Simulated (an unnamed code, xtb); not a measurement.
# CH9GeNSi: which of two isomers lies lower

We compare X, `C[Si@@H](N)[GeH3]`, a singlet, with Y, `[CH3][GeH2][SiH2]N`, a singlet. Both are isolated molecules in the gas phase, relaxed with r2SCAN-D4/def2-SVP; the shapes shown needn't be the lowest conformers.

X (Å):

```xyz
13

C    -1.9367   -1.2842   -2.2764
Ge   -0.4238   -0.4038    0.7468
N     0.9861   -1.6597   -2.1732
Si   -0.4679   -1.7754   -1.2170
H    -2.8822   -1.3968   -1.7224
H    -1.8614   -0.2316   -2.5952
H    -1.9839   -1.9120   -3.1807
H    -0.5712   -3.2031   -0.7809
H     1.2342   -0.7499   -2.5554
H     1.8252   -2.1066   -1.8122
H    -1.6956   -0.4950    1.6141
H    -0.2521    1.0817    0.3631
H     0.7699   -0.7566    1.6565
```

Y (Å):

| atom | x (Å) | y (Å) | z (Å) |
| --- | --- | --- | --- |
| C | -2.2125 | -1.8830 | -2.6383 |
| Ge | -0.8236 | -2.1362 | -1.2753 |
| N | 1.2877 | -0.3661 | 0.6513 |
| Si | -0.0809 | -0.0615 | -0.3788 |
| H | -3.0980 | -1.4000 | -2.1989 |
| H | -1.8377 | -1.2471 | -3.4541 |
| H | -2.5173 | -2.8518 | -3.0609 |
| H | -1.3634 | -3.0526 | -0.1593 |
| H | 0.3740 | -2.8718 | -1.9176 |
| H | 0.1460 | 0.8802 | -1.5352 |
| H | -1.1456 | 0.5697 | 0.4618 |
| H | 1.6465 | 0.3904 | 1.2283 |
| H | 2.0607 | -0.9118 | 0.2807 |

Quicker runs give these differences E(Y) − E(X): GFN2-xTB −0.121 eV; HF/STO-3G +0.201 eV (at GFN2-xTB geometries); r2SCAN-D4/def2-SVP//GFN2-xTB +0.208 eV.

Q: Estimate which is lower in electronic energy at CCSD(T)/def2-SVP + ΔMP2/def2-TZVPP, and by roughly how much.

A: The CCSD(T)/def2-SVP + ΔMP2/def2-TZVPP calculation puts structure X lower, by 0.167 eV.

The same difference at several levels:

```json
{"level": "GFN2-xTB", "geometry": "GFN2-xTB", "E(Y) − E(X) (eV)": "−0.121", "departure from the last row (eV)": "−0.288", "job, with rough time for the two": "optimisation"}
{"level": "HF/STO-3G", "geometry": "GFN2-xTB", "E(Y) − E(X) (eV)": "+0.201", "departure from the last row (eV)": "+0.034", "job, with rough time for the two": "single point, 0.46 s"}
{"level": "r2SCAN-D4/def2-SVP//GFN2-xTB", "geometry": "GFN2-xTB", "E(Y) − E(X) (eV)": "+0.208", "departure from the last row (eV)": "+0.041", "job, with rough time for the two": "single point, 3.2 s"}
{"level": "r2SCAN-D4/def2-SVP", "geometry": "r2SCAN-D4/def2-SVP", "E(Y) − E(X) (eV)": "+0.239", "departure from the last row (eV)": "+0.071", "job, with rough time for the two": "optimisation, 38 s"}
{"level": "HF/def2-SVP", "geometry": "r2SCAN-D4/def2-SVP", "E(Y) − E(X) (eV)": "+0.158", "departure from the last row (eV)": "−0.009", "job, with rough time for the two": "part of the CCSD(T) run"}
{"level": "MP2/def2-SVP", "geometry": "r2SCAN-D4/def2-SVP", "E(Y) − E(X) (eV)": "+0.170", "departure from the last row (eV)": "+0.003", "job, with rough time for the two": "part of the CCSD(T) run"}
{"level": "CCSD(T)/def2-SVP", "geometry": "r2SCAN-D4/def2-SVP", "E(Y) − E(X) (eV)": "+0.175", "departure from the last row (eV)": "+0.008", "job, with rough time for the two": "single point"}
{"level": "CCSD(T)/def2-SVP + ΔMP2/def2-TZVPP", "geometry": "r2SCAN-D4/def2-SVP", "E(Y) − E(X) (eV)": "+0.167", "departure from the last row (eV)": "", "job, with rough time for the two": "single point, 34 s"}
```

As drawn, Y has 1 C–Ge, 1 Si–H in place of 1 C–Si, 1 Ge–H.

GFN2-xTB puts the two in the other order. The largest departure from CCSD(T)/def2-SVP + ΔMP2/def2-TZVPP is that of GFN2-xTB, 0.288 eV. A small imaginary or near-zero mode remains, so no thermal terms are given. The last row adds to CCSD(T) the change of the MP2 difference between the two basis sets, here −0.008 eV.

The correlated steps freeze 16 core orbitals; the filled d shell of Ge is correlated, in a basis made for valence electrons. Programs: unnamed code, xtb 6.7.1; the last row on 2 threads of Intel(R) Xeon(R) 6975P-C (Granite Rapids) on a shared host.
